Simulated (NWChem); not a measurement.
System: CH6BFO; SMILES of its parts BF.CO

Input file for NWChem:

```
start job
memory heap 200 mb stack 900 mb global 1100 mb
geometry units angstroms noautoz
  B     -0.605736    -0.950080    -0.243832
  H     -0.539256    -0.823177    -1.462980
  H     -1.685526    -1.273287     0.230654
  F      0.504227    -1.506438     0.331335
  C      0.589678     1.408543    -0.168793
  O     -0.522489     0.647583     0.296941
  H      0.538055     1.554944    -1.258316
  H      1.479727     0.819230     0.077628
  H      0.622851     2.372417     0.357423
  H     -1.361434     1.079758     0.090917
end
basis spherical
  * library def2-svp
end
dft
  xc xpbe96 cpbe96
  iterations 150
  mulliken
end
task dft energy
```

Output (shortened):

```
             Northwest Computational Chemistry Package (NWChem) 7.3.0
             --------------------------------------------------------

 C1  symmetry detected

                             Geometry "geometry" -> ""
                             -------------------------

 Output coordinates in angstroms (scale by  1.889725989 to convert to a.u.)

  No.       Tag          Charge          X              Y              Z
 ---- ---------------- ---------- -------------- -------------- --------------
    1 B                    5.0000    -0.60866049    -0.91008213    -0.30532326
    2 H                    1.0000    -0.62078751    -0.69616806    -1.51401657
    3 H                    1.0000    -1.65239086    -1.28379700     0.21092309
    4 F                    9.0000     0.54199299    -1.48737099     0.15846904
    5 C                    6.0000     0.56069018     1.45669973    -0.13588128
    6 O                    8.0000    -0.51064477     0.64647397     0.34230210
    7 H                    1.0000     0.43865113     1.67894357    -1.20680271
    8 H                    1.0000     1.47153131     0.86617680     0.01194104
    9 H                    1.0000     0.61542910     2.38134590     0.45495705
   10 H                    1.0000    -1.36605046     1.07825819     0.22026391

 Effective nuclear repulsion energy (a.u.)     127.4862290712

  pbe96 is a nonlocal functional; adding pw91lda local functional.

                                 NWChem DFT Module
                                 -----------------

 Summary of "ao basis" -> "ao basis" (spherical)
 ------------------------------------------------------------------------------
       Tag                 Description            Shells   Functions and Types
 ---------------- ------------------------------  ------  ---------------------
 B                          def2-svp                 6       14   3s2p1d
 H                          def2-svp                 3        5   2s1p
 F                          def2-svp                 6       14   3s2p1d
 C                          def2-svp                 6       14   3s2p1d
 O                          def2-svp                 6       14   3s2p1d

            General Information
            -------------------
          SCF calculation type: DFT
          Wavefunction type:  closed shell.
          No. of atoms     :    10
          No. of electrons :    34
           Alpha electrons :    17
            Beta electrons :    17
          Charge           :     0
          Spin multiplicity:     1
          Use of symmetry is: off; symmetry adaption is: off
          Maximum number of iterations: 150
          AO basis - number of functions:    86
                     number of shells:    42
          Convergence on energy requested:  1.00D-06
          Convergence on density requested:  1.00D-05
          Convergence on gradient requested:  5.00D-04

              XC Information
              --------------
          PerdewBurkeErnzerhof Exchange Functional  1.000
            Perdew 1991 LDA Correlation Functional  1.000 local
           PerdewBurkeErnz. Correlation Functional  1.000 non-local

             Grid Information
             ----------------
          Grid used for XC integration:  medium
          Radial quadrature: Mura-Knowles
          Angular quadrature: Lebedev.
          Tag              B.-S. Rad. Rad. Pts. Rad. Cut. Ang. Pts.
          ---              ---------- --------- --------- ---------
          B                   0.85       49          10.0       434
          H                   0.35       45          11.0       434
          F                   0.50       49          10.0       434
          C                   0.70       49          10.0       434
          O                   0.60       49           7.0       434
          Grid pruning is: on
          Number of quadrature shells:   466
          Spatial weights used:  Erf1

      Superposition of Atomic Density Guess
      -------------------------------------

 Sum of atomic energies:        -239.10814448

      Non-variational initial energy
      ------------------------------

 Total energy =    -240.765653
 1-e energy   =    -580.456337
 2-e energy   =     212.204455
 HOMO         =      -0.356076
 LUMO         =       0.077124

     ---------------------------------------------
      Total Density - Mulliken Population Analysis
     ---------------------------------------------

    Atom       Charge   Shell Charges
 -----------   ------   -------------------------------------------------------
    1 B    5     4.59   1.99  0.82  0.21  1.19  0.26  0.12
    2 H    1     1.15   0.75  0.39  0.01
    3 H    1     1.14   0.74  0.39  0.01
    4 F    9     9.44   1.99  1.15  0.74  3.53  2.03  0.00
    5 C    6     5.87   1.99  0.92  0.22  1.83  0.87  0.04
    6 O    8     8.40   1.99  1.07  0.61  2.91  1.81  0.01
    7 H    1     0.92   0.69  0.21  0.02
    8 H    1     0.92   0.69  0.20  0.02
    9 H    1     0.92   0.68  0.21  0.02
   10 H    1     0.64   0.52  0.06  0.06

   convergence    iter        energy       DeltaE   RMS-Dens  Diis-err
 ---------------- ----- ----------------- --------- --------- ---------
 d= 0,ls=0.0,diis     1   -241.1149864340 -3.69D+02  2.11D-02  6.49D-01
 d= 0,ls=0.0,diis     2   -241.0334658557  8.15D-02  1.33D-02  1.76D+00
 d= 0,ls=0.0,diis     3   -241.1890848331 -1.56D-01  2.17D-03  5.31D-02
 d= 0,ls=0.0,diis     4   -241.1921445111 -3.06D-03  7.96D-04  1.19D-02
 d= 0,ls=0.0,diis     5   -241.1932975132 -1.15D-03  2.39D-04  1.13D-03
  Resetting Diis
 d= 0,ls=0.0,diis     6   -241.1933990879 -1.02D-04  7.91D-05  8.63D-05
 d= 0,ls=0.0,diis     7   -241.1934081142 -9.03D-06  3.21D-05  3.61D-06
 d= 0,ls=0.0,diis     8   -241.1934077332  3.81D-07  1.98D-05  7.23D-06
 d= 0,ls=0.0,diis     9   -241.1934085214 -7.88D-07  3.13D-06  1.62D-07

         Total DFT energy =     -241.193408521382
      One electron energy =     -583.605501320222
           Coulomb energy =      245.399346916272
    Exchange-Corr. energy =      -30.473483188658
 Nuclear repulsion energy =      127.486229071226

 Numeric. integr. density =       34.000009549120

                       DFT Final Molecular Orbital Analysis
                       ------------------------------------

 Vector   15  Occ=2.000000D+00  E=-3.112939D-01
              MO Center=  9.3D-02, -6.5D-02,  1.2D-01, r^2= 2.7D+00
   Bfn.  Coefficient  Atom+Function         Bfn.  Coefficient  Atom+Function
  ----- ------------  ---------------      ----- ------------  ---------------
    58      0.395702   6 O  pz               30      0.341455   4 F  pz
    61      0.281115   6 O  pz               29      0.233844   4 F  py
    33     -0.224768   4 F  pz               67      0.202830   7 H  s
    44     -0.185101   5 C  pz               55      0.177327   6 O  s
    32     -0.156357   4 F  py               54      0.118326   6 O  s

 Vector   16  Occ=2.000000D+00  E=-2.800356D-01
              MO Center= -3.0D-01, -5.9D-01, -6.5D-02, r^2= 2.7D+00
   Bfn.  Coefficient  Atom+Function         Bfn.  Coefficient  Atom+Function
  ----- ------------  ---------------      ----- ------------  ---------------
    29      0.316628   4 F  py               58     -0.280096   6 O  pz
    32     -0.226668   4 F  py               61     -0.212989   6 O  pz
    57     -0.208270   6 O  py               28      0.205721   4 F  px
    20     -0.191328   3 H  s                15     -0.165403   2 H  s
    30      0.164837   4 F  pz                4     -0.152915   1 B  px

 Vector   17  Occ=2.000000D+00  E=-2.183220D-01
              MO Center= -5.7D-01, -1.0D+00, -3.9D-01, r^2= 2.1D+00
   Bfn.  Coefficient  Atom+Function         Bfn.  Coefficient  Atom+Function
  ----- ------------  ---------------      ----- ------------  ---------------
    16      0.337832   2 H  s                21     -0.323978   3 H  s
    30     -0.319599   4 F  pz               15      0.301289   2 H  s
    20     -0.281549   3 H  s                 6      0.269252   1 B  pz
    33      0.222513   4 F  pz               28      0.167975   4 F  px
     4     -0.150579   1 B  px               31     -0.116897   4 F  px

 Vector   18  Occ=0.000000D+00  E=-1.166262D-02
              MO Center= -1.1D+00,  1.2D+00,  9.5D-02, r^2= 3.1D+00
   Bfn.  Coefficient  Atom+Function         Bfn.  Coefficient  Atom+Function
  ----- ------------  ---------------      ----- ------------  ---------------
    83      1.086286  10 H  s                55     -0.813499   6 O  s
    41     -0.563324   5 C  s                78      0.404320   9 H  s
    68      0.364249   7 H  s                46     -0.294832   5 C  py
     3     -0.253337   1 B  s                45     -0.226404   5 C  px
    54     -0.225541   6 O  s                82      0.209057  10 H  s

 Vector   19  Occ=0.000000D+00  E= 4.366896D-02
              MO Center=  7.1D-01,  1.8D+00, -1.2D-01, r^2= 4.8D+00
   Bfn.  Coefficient  Atom+Function         Bfn.  Coefficient  Atom+Function
  ----- ------------  ---------------      ----- ------------  ---------------
    41      2.333809   5 C  s                78     -1.392350   9 H  s
    68     -0.978074   7 H  s                73     -0.872272   8 H  s
    55     -0.522076   6 O  s                40      0.355088   5 C  s
     8      0.230848   1 B  py               46      0.183375   5 C  py
     3      0.177471   1 B  s                39     -0.165090   5 C  s

[...]
```

Level: PBE/def2-SVP. Structure relaxed at the PBE0/def2-SVP level.
